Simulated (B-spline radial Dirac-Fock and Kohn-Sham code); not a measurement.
**Characteristic X-ray lines: Hs⁺**

System: Hs⁺, configuration [Rn] 5f14 6d5 7s2 (predicted ground configuration).

Level of theory: multi-electron Dirac-Fock with separately optimised hole states, Breit and Lamb-shift corrections added in first order; an atomic code on a B-spline grid. A line energy is the difference of two single-hole energies; the list is a selection of electric-dipole transitions between resolved j subshells. Correlation and solid-state effects are left out.

```tsv
line	energy (eV)	wavelength (Å)
K-N3	171227.2	0.072409
K-N2	170632.3	0.072662
K-M3	166330.8	0.074541
K-M2	164226.3	0.075496
K-L3	148041.1	0.083750
K-L2	139323.6	0.088990
L1-O3	34367.3	0.36076
L2-O4	33460.7	0.37054
L1-N3	32961.3	0.37615
L1-N2	32366.4	0.38306
L2-N4	32265.6	0.38426
L2-N1	31074.2	0.39899
L1-M3	28064.9	0.44178
L2-M4	27753.2	0.44674
L1-M2	25960.4	0.47759
L3-O5	24767.1	0.50060
L2-M1	24411.1	0.50790
L3-O1	24326.9	0.50966
L3-N5	23648.0	0.52429
L3-N4	23548.1	0.52651
```

Values without a named source are computed, but for edge energies of neutral atoms, which are taken from tables.
